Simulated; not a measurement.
Results of a calculation; reference values are marked as such.
Th3+, configuration [Hg] 5f(up 0.5, down 0.5) 6p(up 3, down 3) (fractional occupations, a model configuration). Code: a radial shooting solver on a logarithmic mesh with Libxc functionals. Model: scalar-relativistic Kohn-Sham, LDA (Slater exchange, Perdew-Wang correlation), spin-polarised, spherical densities, finite nucleus; Fermi nuclear charge, rms radius 5.7848 fm.

Normalised radial functions P(r) = r R(r), r in bohr:

| r | 6s | 6p |
|---|---|---|
| 0.0005556 | 0.0410 | 0.0008 |
| 0.000747 | 0.0503 | 0.0012 |
| 0.001004 | 0.0612 | 0.0020 |
| 0.001339 | 0.0732 | 0.0031 |
| 0.001801 | 0.0868 | 0.0050 |
| 0.002421 | 0.1009 | 0.0080 |
| 0.003255 | 0.1139 | 0.0128 |
| 0.004377 | 0.1231 | 0.0201 |
| 0.005837 | 0.1248 | 0.0310 |
| 0.007848 | 0.1137 | 0.0473 |
| 0.01055 | 0.0833 | 0.0700 |
| 0.01419 | 0.0291 | 0.0991 |
| 0.01907 | -0.0472 | 0.1309 |
| 0.02544 | -0.1283 | 0.1550 |
| 0.0342 | -0.1846 | 0.1549 |
| 0.04598 | -0.1648 | 0.1059 |
| 0.06182 | -0.0364 | -0.0041 |
| 0.08245 | 0.1529 | -0.1411 |
| 0.1109 | 0.2661 | -0.2202 |
| 0.149 | 0.1299 | -0.1259 |
| 0.2004 | -0.2056 | 0.1297 |
| 0.2694 | -0.3673 | 0.3096 |
| 0.3593 | -0.0620 | 0.1542 |
| 0.4831 | 0.4419 | -0.2612 |
| 0.6495 | 0.4593 | -0.4630 |
| 0.8733 | -0.1813 | -0.1203 |
| 1.174 | -0.8449 | 0.5022 |
| 1.566 | -0.9446 | 0.8573 |
| 2.105 | -0.5866 | 0.7532 |
| 2.831 | -0.2120 | 0.4028 |
| 3.806 | -0.0412 | 0.1269 |
| 5.117 | -0.0036 | 0.0209 |

6s: eigenvalue -65.402 eV, 5 radial nodes at r = 0.0160, 0.0655, 0.168, 0.372, 0.815 bohr, <r> = 1.54 bohr, 90 % of the charge inside 2.19 bohr. 6p: eigenvalue -43.078 eV, 4 radial nodes at r = 0.0613, 0.174, 0.404, 0.927 bohr, <r> = 1.87 bohr, 90 % of the charge inside 2.67 bohr.

Timing: the run behind this took 0.41 s (wall time) on one thread (processor not recorded).
